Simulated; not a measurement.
All-electron atom: Pa IV in [Rn] 5f2.

Calculated with a radial shooting solver on a logarithmic mesh with Libxc functionals: Dirac Kohn-Sham, PBE, spin-unpolarised, spherical densities, finite nucleus; open shells fill j = l - 1/2 first; Fermi nuclear charge, rms radius 5.6995 fm.

Energy parts (hartree):
total: -27285.0910
kinetic: 33178.6932
electron-nucleus: -70126.7161
Hartree: 10131.2401
exchange-correlation: -468.3080

Orbitals (lengths in bohr, moments of r in powers of bohr):
orbital,occ.,eigenvalue (hartree),<r^4>,small-component weight
1s1/2,2,-4139.848,2.080e-07,1.24e-01
2s1/2,2,-770.6681,0.00002838,2.92e-02
2p1/2,2,-743.6084,0.00001626,2.93e-02
2p3/2,4,-610.3932,0.00003017,2.49e-02
3s1/2,2,-194.3873,0.001010,1.00e-02
3p1/2,2,-181.9271,0.0008572,9.96e-03
3p3/2,4,-151.3257,0.001346,8.66e-03
3d3/2,4,-131.2457,0.0008546,8.56e-03
3d5/2,6,-124.9990,0.0009730,8.23e-03
4s1/2,2,-49.74696,0.02065,3.61e-03
4p1/2,2,-44.12088,0.02107,3.51e-03
4p3/2,4,-36.18908,0.03182,3.01e-03
4d3/2,4,-27.13305,0.03370,2.80e-03
4d5/2,6,-25.66936,0.03781,2.68e-03
4f5/2,6,-13.78038,0.04148,2.34e-03
4f7/2,8,-13.40310,0.04388,2.29e-03
5s1/2,2,-11.56885,0.3823,1.14e-03
5p1/2,2,-9.40237,0.4631,1.05e-03
5p3/2,4,-7.55813,0.7064,8.81e-04
5d3/2,4,-4.37580,1.238,6.91e-04
5d5/2,6,-4.10385,1.407,6.54e-04
6s1/2,2,-2.47645,9.133,2.77e-04
6p1/2,2,-1.85199,14.43,2.23e-04
6p3/2,4,-1.54257,23.11,1.77e-04
5f5/2,2,-0.89659,14.21,2.76e-04
5f7/2,0,-0.86907,15.69,2.64e-04
6d3/2,0,-0.81886,83.80,9.46e-05
6d5/2,0,-0.79055,94.52,8.91e-05
7s1/2,0,-0.78421,213.5,6.36e-05

The highest occupied level is 5f5/2 at -24.398 eV. Summed over all electrons, <r^2> = 52.22 bohr^2, which gives a Langevin (diamagnetic) susceptibility term of -41.4 x 10^-6 cm^3/mol. The density falls to 0.001 e/bohr^3 at r = 3.65 bohr. For comparison, the ionisation energy in NIST's Atomic Spectra Database is 30.9 eV (semi-empirical). In exact Kohn-Sham theory the highest level is minus the ionisation energy, but local and semilocal functionals leave it too shallow, through self-interaction and a potential that decays too fast; potentials with the right tail come closer. The electron density at the nucleus is 5.723e+06 e/bohr^3.

Beside tabulated values, note that spin-unpolarised runs miss the spin-polarisation part of the exchange energy of open shells.

Run time: the run behind this took 0.2 s of wall time on one thread (processor not recorded).
